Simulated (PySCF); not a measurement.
Compound: C2H7BFN.
Atom-mapped SMILES: `[CH3:1][NH:2][B:3]([CH3:4])[F:5]` (hydrogens: H6, H7, H8 on C1; H9 on N2; H10, H11, H12 on C4)

Cartesian coordinates in Å at the PBE0-D3(BJ)/def2-SVP level; atoms count from 1:
```
atom  x, y, z in Å
C1     1.565    0.102   -0.581
N2     0.834   -0.267    0.600
B3    -0.548   -0.256    0.822
C4    -1.659    0.177   -0.201
F5    -0.946   -0.663    2.046
H6     0.872    0.452   -1.358
H7     2.282    0.919   -0.388
H8     2.132   -0.745   -1.004
H9     1.410   -0.579    1.375
H10   -2.325   -0.678   -0.405
H11   -2.292    0.956    0.255
H12   -1.288    0.556   -1.162
```

Jobs on this species (12 atoms, 40 electrons) with PySCF (density fitting). Hardware of each: Arm Neoverse V1, one thread, no GPU, on a shared host. The host was shared with other jobs, so the times are rough. Peak memory is the resident size of the whole Python process, interpreter and libraries included.

```tsv
level and settings	work	basis functions	SCF cycles	wall time	peak memory
BHandHLYP/pcSseg-2	shieldings	278	?	?	?
B3LYP/6-31G*	spin–spin couplings from 12 perturbed nuclei, spin–dipole term for 3 of them	84	?	?	?
B3LYP/pcJ-0	spin–spin couplings from 12 perturbed nuclei, spin–dipole term for 3 of them	86	?	?	?
B3LYP/cc-pVTZ	spin–spin couplings from 12 perturbed nuclei, spin–dipole term for 3 of them	248	13	38 s	0.87 GiB
CAM-B3LYP/pcSseg-2	shieldings	278	12	43 s	1.2 GiB
PBE0/cc-pVTZ	shieldings, charges and field gradients	248	13	28 s	1.0 GiB
HF/pcJ-1	spin–spin couplings from 12 perturbed nuclei, spin–dipole term for 3 of them	205	10	22 s	0.78 GiB
B97-2/pcSseg-2	shieldings	278	14	32 s	1.0 GiB
LC-wPBE/pcSseg-2	shieldings	278	13	54 s	1.1 GiB
```

Problem. Fill in the missing figures.

Solution. 
- BHandHLYP/pcSseg-2; shieldings: 33 s, 1.1 GiB, 12 SCF cycles
- B3LYP/6-31G*; spin–spin couplings from 12 perturbed nuclei, spin–dipole term for 3 of them: 8.3 s, 0.48 GiB, 12 SCF cycles
- B3LYP/pcJ-0; spin–spin couplings from 12 perturbed nuclei, spin–dipole term for 3 of them: 8.2 s, 0.44 GiB, 12 SCF cycles

Problem. What do all jobs in the table cost together?

Solution. About 4.4 min; the longest takes about 20 % of that, and about 6.6 times as long as the shortest.
